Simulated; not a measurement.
Consider the redistribution: `N#[C][In]([F])[Cl]` + `C[O][GeH]([OH])[F]` → `N#[C][In]([F])[F]` + `C[O][GeH]([OH])[Cl]`.

Program: an electronic-structure code. Geometries: PBE0-D4/def2-TZVP. ΔE: electronic, gas phase. CCSD(T)/CBS is the MP2 limit (def2-TZVPP, def2-QZVPP) plus CCSD(T) − MP2 in def2-TZVPP, frozen cores. DFT in def2-TZVPP. B3LYP here is the variant with VWN-RPA as its local correlation; programs differ in this. def2 core potentials past Kr. For Ge, In outer-core shells are correlated without core-valence functions, which leaves a few kJ/mol of doubt a bond. Scalar relativity is left out up to krypton. Each species was taken in one conformer, which may not be the lowest.

| level | ΔE (kJ/mol) |
| --- | --- |
| r2SCAN-D4 | 55.0 |
| PBE | 50.1 |
| B3LYP | 57.9 |
| SCS-MP2/def2-TZVPP | 60.2 |
| CCSD/def2-TZVPP | 62.3 |
| CCSD(T)/def2-TZVPP | 59.9 |
| MP2/def2-QZVPP | 57.3 |
| SCS-MP2/def2-QZVPP | 58.4 |

What does CCSD(T)/CBS give? (An estimate is asked.)

Computed: +56.7 kJ/mol. The listed levels differ from it by -1.7, -6.6, 1.2, 3.5, 5.6, 3.2, 0.6, 1.7 kJ/mol.

Largest T1 diagnostic among the species: 0.017.

In def2-TZVPP, CCSD(T) changes the Hartree–Fock value by −12.3 kJ/mol (the triples alone add −2.4 kJ/mol) and MP2 changes it by −12.9 kJ/mol. From PBE to PBE0 (25 % exact exchange), in def2-TZVPP and without D4, ΔE moves by +6.6 kJ/mol.

CCSD(T)/CBS has its own doubt, a few kJ/mol and more with outer-core shells, so smaller differences from it don't rank the levels.

Wall-clock times of runs on species here (5 to 10 atoms): PBE0-D4/def2-TZVPP single point (4 runs), 2.4 to 4 s each; PBE0-D4/def2-TZVP vibrational analysis (3 runs), 1.8 to 3.9 min each. They ran on 2 to 4 threads of AMD EPYC 7R13 or Intel Xeon Platinum 8259CL (where recorded). Some hosts were shared with other jobs. The program was a development build.
